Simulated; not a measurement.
`[BH2][InH][O][ZnH]` + `FCC(F)F` → `[BH2][InH][CH2]F` + `FC(F)[O][ZnH]`  (formal exchange of groups at the In–O bond)

Gas-phase electronic energies from the program, PBE0-D4/def2-TZVP geometries. CBS: MP2 limit from def2 TZ/QZ plus the TZ coupled-cluster correction, frozen cores. DFT in def2-TZVPP. B3LYP here is the variant with VWN-RPA as its local correlation; programs differ in this. def2 core potentials past Kr. For In outer-core shells are correlated without core-valence functions, which leaves a few kJ/mol of doubt a bond. Scalar relativity is left out up to krypton. Each species was taken in one conformer, which may not be the lowest.

Q: Is it downhill or uphill in electronic energy at CCSD(T)/CBS, and by how much? (Best estimate.)

A: the program gave: Uphill: ΔE = +63.1 kJ/mol.

Q: What do these levels give: PBE-D4, PBE0-D4, B3LYP-D4, ωB97X-V, r2SCAN, B3LYP, HF/def2-TZVPP, SCS-MP2/def2-TZVPP, CCSD/def2-TZVPP, HF/def2-QZVPP, MP2/CBS(def2), CCSD/CBS(def2)? (Estimate.)

A: the program gave: PBE-D4 44.3, PBE0-D4 41.8, B3LYP-D4 48.6, ωB97X-V 48.0, r2SCAN 49.4, B3LYP 49.3, HF/def2-TZVPP 42.1, SCS-MP2/def2-TZVPP 63.6, CCSD/def2-TZVPP 50.0, HF/def2-QZVPP 43.8, MP2/CBS(def2) 74.7, CCSD/CBS(def2) 60.5 kJ/mol.

Largest T1 diagnostic among the species: 0.018.

In def2-TZVPP, CCSD(T) changes the Hartree–Fock value by +10.5 kJ/mol (the triples alone add +2.6 kJ/mol) and MP2 by +22.1 kJ/mol.

Wall-clock times of runs on species here (7 to 9 atoms): PBE-D4/def2-TZVPP single point (4 runs), 1.4 to 3.7 s each on 2 to 4 threads; PBE0-D4/def2-TZVP vibrational analysis (3 runs), 59 s to 2.5 min each on 2 to 4 threads, plus one NVIDIA H100 GPU for one of the runs. They ran on AMD EPYC 7R13 or Arm Neoverse N1 (where recorded). Some hosts and some GPUs were shared, so the times are rough. The program was a development build.
